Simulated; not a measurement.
Species: Ra+. Configuration: [Rn] 7s1. All-electron calculation, Dirac Kohn-Sham, BLYP, spin-unpolarised, spherical densities, finite nucleus; Fermi nuclear charge, rms radius 5.7211 fm. Program: a radial shooting solver on a logarithmic mesh with Libxc functionals.

Normalised radial functions P(r) = r R(r) (large component), r in bohr:

r,6s1/2,6p1/2
0.0007831,0.0452,0.0059
0.001078,0.0561,0.0080
0.001485,0.0685,0.0109
0.002045,0.0823,0.0151
0.002816,0.0962,0.0211
0.003879,0.1081,0.0298
0.005341,0.1143,0.0423
0.007356,0.1093,0.0598
0.01013,0.0860,0.0831
0.01395,0.0379,0.1109
0.01921,-0.0352,0.1378
0.02646,-0.1180,0.1503
0.03643,-0.1713,0.1265
0.05017,-0.1382,0.0446
0.0691,0.0103,-0.0884
0.09592,0.2003,-0.2007
0.1321,0.2190,-0.1572
0.1819,-0.0449,0.0778
0.2505,-0.3290,0.2887
0.345,-0.1751,0.1527
0.4751,0.3346,-0.2677
0.6542,0.4688,-0.4349
0.901,-0.1154,-0.0174
1.241,-0.7918,0.6055
1.709,-0.8892,0.8529
2.353,-0.5205,0.6332
3.24,-0.1705,0.2836
4.463,-0.0290,0.0740
6.146,-0.0021,0.0098
8.463,-0.0001,0.0005
11.65,0.0000,0.0000

6s1/2: eigenvalue -40.155 eV, 5 radial nodes at r = 0.0167, 0.0679, 0.175, 0.387, 0.859 bohr, <r> = 1.68 bohr, 90 % of the charge inside 2.39 bohr. 6p1/2: eigenvalue -26.138 eV, 4 radial nodes at r = 0.0564, 0.166, 0.391, 0.909 bohr, <r> = 1.91 bohr, 90 % of the charge inside 2.77 bohr.

The calculation behind this needed 0.17 s of wall time on one thread (processor not recorded).
